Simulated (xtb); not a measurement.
SZn, charge +2, singlet, geometry from GFN2-xTB of the parent state (such geometries of metal compounds can be far from the true shape) (a state made from the parent by changing its charge); GFN1-xTB (xtb 6.7.1).

Here is a job for xtb.
```
$ xtb mol.xyz --gfn 1 --chrg 2 --uhf 0 --json

# file mol.xyz
2

Zn    -0.00000000    -0.00000000    -0.71518296
S      0.00000000     0.00000000     1.34096805
```

The log (banner, timings and long lists left out):

```
   ID    Z sym.   atoms
    1   30 Zn     1
    2   16 S      2

           -------------------------------------------------
          |                Calculation Setup                |
           -------------------------------------------------

           -------------------------------------------------
          |                 G F N 1 - x T B                 |
           -------------------------------------------------

          ...................................................
          :                      SETUP                      :
          :.................................................:
          :  # basis functions                  14          :
          :  # atomic orbitals                  13          :
          :  # shells                            5          :
          :  # electrons                         6          :
          :  # halogen bonds                     0          :
          :  max. iterations                   250          :
          :  Hamiltonian                  GFN1-xTB          :
          :  restarted?                      false          :
          :  GBSA solvation                  false          :
          :  PC potential                    false          :
          :  electronic temp.          300.0000000     K    :
          :  accuracy                    1.0000000          :
          :  -> integral cutoff          0.2500000E+02      :
          :  -> integral neglect         0.1000000E-07      :
          :  -> SCF convergence          0.1000000E-05 Eh   :
          :  -> wf. convergence          0.2000000E-04 e    :
          :  Broyden damping             0.4000000          :
          :  net charge                          2          :
          :  unpaired electrons                  0          :
          ...................................................

 iter      E             dE          RMSdq      gap      omega  full diag
   1     -2.8483689 -0.284837E+01  0.658E+00    0.00       0.0  T
   2     -2.7593094  0.890595E-01  0.794E+00    0.00       1.0  T
   3     -3.0181112 -0.258802E+00  0.225E+00    0.00       1.0  T
   4     -2.9688145  0.492967E-01  0.372E+00    0.00       1.0  T
   5     -3.0384364 -0.696218E-01  0.393E-01    0.00       1.0  T
   6     -3.0391896 -0.753260E-03  0.203E-02    0.00       3.5  T
   7     -3.0391876  0.204003E-05  0.320E-02    0.00       2.2  T
   8     -3.0391914 -0.377920E-05  0.107E-02    0.00       6.6  T
   9     -3.0391919 -0.513956E-06  0.101E-04    0.00     703.1  T
  10     -3.0391919 -0.527360E-10  0.390E-06    0.00   18120.5  T

   *** convergence criteria satisfied after 10 iterations ***

         :::::::::::::::::::::::::::::::::::::::::::::::::::::
         ::                     SUMMARY                     ::
         :::::::::::::::::::::::::::::::::::::::::::::::::::::
         :: total energy              -3.024372768143 Eh    ::
         :: gradient norm              0.064755697256 Eh/a0 ::
         :: HOMO-LUMO gap              0.000000000000 eV    ::
         ::.................................................::
         :: SCC energy                -3.039191880530 Eh    ::
         :: -> electrostatic           0.604601865293 Eh    ::
         :: repulsion energy           0.015241997187 Eh    ::
         :: dispersion energy         -0.000422884799 Eh    ::
         :: halogen bond corr.         0.000000000000 Eh    ::
         :: add. restraining           0.000000000000 Eh    ::
         :: total charge               2.000000000001 e     ::
         :::::::::::::::::::::::::::::::::::::::::::::::::::::

           -------------------------------------------------
          |                Property Printout                |
           -------------------------------------------------

    * Orbital Energies and Occupations

         #    Occupation            Energy/Eh            Energy/eV
      -------------------------------------------------------------
         1        2.0000           -1.6060734             -43.7035
         2        2.0000           -1.1649226             -31.6992
         3        1.0000           -1.1377178             -30.9589 (HOMO)
         4        1.0000           -1.1377178             -30.9589 (LUMO)
         5                         -0.9888927             -26.9091
         6                         -0.8109925             -22.0682
         7                         -0.8109925             -22.0682
         8                         -0.7872996             -21.4235
         9                         -0.7872996             -21.4235
        10                         -0.7766533             -21.1338
        11                         -0.7567666             -20.5927
        12                         -0.7567666             -20.5927
        13                         -0.5057241             -13.7615
      -------------------------------------------------------------
                  HL-Gap            0.0000000 Eh            0.0000 eV
             Fermi-level           -1.1377178 Eh          -30.9589 eV

  Mulliken/CM5 charges         n(s)   n(p)   n(d)
     1Zn    1.33061  1.41965   0.547  0.122  0.000
     2S     0.66939  0.58035   1.992  3.339 -0.001

Wiberg/Mayer (AO) data.
largest (>0.10) Wiberg bond orders for each atom

 ---------------------------------------------------------------------------
     #   Z sym  total        # sym  WBO       # sym  WBO       # sym  WBO
 ---------------------------------------------------------------------------
     1  30 Zn   0.929 --     2 S    0.929
     2  16 S    0.929 --     1 Zn   0.929
 ---------------------------------------------------------------------------

Topologies differ in total number of bonds
Writing topology from bond orders to xtbtopo.mol

 dipole moment from electron density (au)
     X       Y       Z
   0.0000  -0.0000  -0.4149  total (Debye):    1.055

           -------------------------------------------------
          | TOTAL ENERGY               -3.024372768143 Eh   |
          | GRADIENT NORM               0.064755697256 Eh/α |
          | HOMO-LUMO GAP               0.000000000000 eV   |
           -------------------------------------------------

normal termination of xtb
```
